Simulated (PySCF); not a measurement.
## How the method moves the HOMO and LUMO of `CNB(C)F`

C2H7BFN.
Cartesian coordinates in Å at the PBE0-D3(BJ)/def2-SVP level; atoms count from 1:
```xyz
12
C2H7BFN angstrom
C      1.5647    0.1024   -0.5814
N      0.8343   -0.2668    0.5999
B     -0.5479   -0.2558    0.8223
C     -1.6588    0.1765   -0.2005
F     -0.9463   -0.6629    2.0461
H      0.8716    0.4519   -1.3578
H      2.2818    0.9186   -0.3876
H      2.1318   -0.7454   -1.0036
H      1.4101   -0.5787    1.3752
H     -2.3247   -0.6782   -0.4046
H     -2.2920    0.9556    0.2551
H     -1.2878    0.5562   -1.1621
```

Basis pcSseg-2 throughout (PySCF), one geometry. The structure is a single PBE0-D3(BJ)/def2-SVP conformer in the gas phase; no vibrational or solvent corrections.

**Question.** How do the orbital energies, the gap and the dipole change with the method?

**Answer.** 
```json
{"method": "BLYP", "kind": "GGA", "HOMO (eV)": "-6.07", "LUMO (eV)": "-0.23", "gap (eV)": "5.84", "μ (D)": "2.18", "SCF cycles": "16"}
{"method": "OPBE", "kind": "GGA", "HOMO (eV)": "-6.13", "LUMO (eV)": "-0.13", "gap (eV)": "6.00", "μ (D)": "2.10", "SCF cycles": "16"}
{"method": "B97-D", "kind": "GGA", "HOMO (eV)": "-6.16", "LUMO (eV)": "-0.06", "gap (eV)": "6.10", "μ (D)": "2.13", "SCF cycles": "15"}
{"method": "PBE", "kind": "GGA", "HOMO (eV)": "-6.18", "LUMO (eV)": "-0.20", "gap (eV)": "5.98", "μ (D)": "2.17", "SCF cycles": "15"}
{"method": "KT2", "kind": "GGA", "HOMO (eV)": "-6.25", "LUMO (eV)": "-0.17", "gap (eV)": "6.09", "μ (D)": "2.16", "SCF cycles": "15"}
{"method": "KT3", "kind": "GGA", "HOMO (eV)": "-6.27", "LUMO (eV)": "-0.41", "gap (eV)": "5.87", "μ (D)": "2.13", "SCF cycles": "15"}
{"method": "BP86", "kind": "GGA", "HOMO (eV)": "-6.27", "LUMO (eV)": "-0.02", "gap (eV)": "6.25", "μ (D)": "2.16", "SCF cycles": "15"}
{"method": "LDA", "kind": "LDA", "HOMO (eV)": "-6.32", "LUMO (eV)": "-0.26", "gap (eV)": "6.06", "μ (D)": "2.23", "SCF cycles": "14"}
{"method": "B97-2", "kind": "global hybrid", "HOMO (eV)": "-7.27", "LUMO (eV)": "0.53", "gap (eV)": "7.80", "μ (D)": "2.17", "SCF cycles": "14"}
{"method": "B3LYP", "kind": "global hybrid", "HOMO (eV)": "-7.32", "LUMO (eV)": "0.18", "gap (eV)": "7.50", "μ (D)": "2.21", "SCF cycles": "14"}
{"method": "PBE0", "kind": "global hybrid", "HOMO (eV)": "-7.54", "LUMO (eV)": "0.50", "gap (eV)": "8.04", "μ (D)": "2.19", "SCF cycles": "13"}
{"method": "mPW1PW91", "kind": "global hybrid", "HOMO (eV)": "-7.57", "LUMO (eV)": "0.46", "gap (eV)": "8.02", "μ (D)": "2.19", "SCF cycles": "13"}
{"method": "BHandHLYP", "kind": "global hybrid", "HOMO (eV)": "-8.83", "LUMO (eV)": "0.96", "gap (eV)": "9.79", "μ (D)": "2.24", "SCF cycles": "12"}
{"method": "CAM-B3LYP", "kind": "range-separated hybrid", "HOMO (eV)": "-8.96", "LUMO (eV)": "1.12", "gap (eV)": "10.08", "μ (D)": "2.23", "SCF cycles": "12"}
{"method": "wB97X-D", "kind": "range-separated hybrid", "HOMO (eV)": "-9.42", "LUMO (eV)": "2.18", "gap (eV)": "11.60", "μ (D)": "2.18", "SCF cycles": "13"}
{"method": "LC-wPBE", "kind": "range-separated hybrid", "HOMO (eV)": "-10.33", "LUMO (eV)": "2.26", "gap (eV)": "12.60", "μ (D)": "2.20", "SCF cycles": "13"}
{"method": "HF", "kind": "Hartree–Fock", "HOMO (eV)": "-10.86", "LUMO (eV)": "2.52", "gap (eV)": "13.38", "μ (D)": "2.21", "SCF cycles": "10"}
```

The HOMO spans 4.79 eV, from BLYP down to HF, and the gap runs from 5.84 eV (BLYP) to 13.38 eV (HF). Over the methods BLYP (0 %), OPBE (0 %), B97-D (0 %), PBE (0 %), KT2 (0 %), KT3 (0 %), BP86 (0 %), LDA (0 %), B97-2 (21 %), B3LYP (20 %), PBE0 (25 %), mPW1PW91 (25 %), BHandHLYP (50 %), HF (100 %), a straight line through the gap against the share of exact exchange rises by 0.74 eV for each 10 % (correlation coefficient 0.998). The dipole ranges from 2.10 D (OPBE) to 2.24 D (BHandHLYP). This basis has no diffuse functions.

Timing: 17 timed runs behind this (inputs of 12 atoms) needed 11 to 54 s of wall time each (median 33 s), on one thread of Arm Neoverse V1 or Intel Xeon 6975P-C. Among them: HF/pcSseg-2 NMR shielding, 11 s; KT2/pcSseg-2 NMR shielding, 31 s; B97-2/pcSseg-2 NMR shielding, 32 s; BLYP/pcSseg-2 NMR shielding, 38 s; PBE/pcSseg-2 NMR shielding, 42 s; LC-wPBE/pcSseg-2 NMR shielding, 54 s. This isn't a like-for-like benchmark. The hosts were shared with other jobs, which can slow a run.
